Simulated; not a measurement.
Coupled-cluster diagnostics for the cluster Ga₂N⁺.

Geometry of the singlet (PBE0-D4/def2-TZVP):

```tsv
atom	x (Å)	y (Å)	z (Å)
Ga1	1.5551	-0.7313	-0.3758
Ga2	-1.5554	0.7308	0.3757
N3	0.0003	0.0005	0.0001
```

Correlated methods freeze 19 core orbitals; core or outer-core shells of Ga are correlated, in sets that lack core-valence functions. The structure comes from a short search, and lower isomers may exist.

Geometry of the charge 1 triplet (PBE0-D4/def2-TZVP):

```xyz
3

Ga    1.022    1.315    0.964
Ga   -1.020   -1.317   -0.964
N    -0.002    0.002    0.000
```

Geometry of the charge 1 quintet (PBE0-D4/def2-TZVP):

Cartesian coordinates in Å:
```
Ga 0.3975 -1.3036 -0.6984
Ga -0.9092 1.2103 -0.2320
N 0.5116 0.0933 0.9304
```

Problem. Estimate the CCSD(T) correlation energy, the shares of MP2 and (T), T1 and the reference's ⟨S²⟩ for: charge 1, singlet, own geometry in def2-TZVPP; charge 1, triplet, own geometry in def2-TZVPP; charge 1, quintet, own geometry in def2-TZVPP; and the rough time on 4 threads of Arm Neoverse V2 on a shared host.

Solution. 
```json
{"state": "charge 1, singlet, own geometry", "basis": "def2-TZVPP", "correlation (eV)": "-17.608", "MP2 share (%)": "96.4", "(T) share (%)": "6.6", "T1": "0.028", "⟨S²⟩ (pure)": "0.00 (0.00)", "wall time": "14 s", "remarks": "flagged by the program, large T1, restricted SCF unstable"}
{"state": "charge 1, triplet, own geometry", "basis": "def2-TZVPP", "correlation (eV)": "-15.254", "MP2 share (%)": "93.3", "(T) share (%)": "4.6", "T1": "0.021", "⟨S²⟩ (pure)": "2.08 (2.00)", "wall time": "8.5 s", "remarks": "–"}
{"state": "charge 1, quintet, own geometry", "basis": "def2-TZVPP", "correlation (eV)": "-14.372", "MP2 share (%)": "91.7", "(T) share (%)": "4.6", "T1": "0.025", "⟨S²⟩ (pure)": "6.12 (6.00)", "wall time": "8.5 s", "remarks": "spin-contaminated"}
```
Customary marks for T1 are 0.02 (closed shells), 0.045 (open shells) and about 0.05 (3d metals). T1 exceeds 0.02 in 3 of 3 rows and 0.045 in 0; the higher it lies, the less the single-reference result can be trusted.
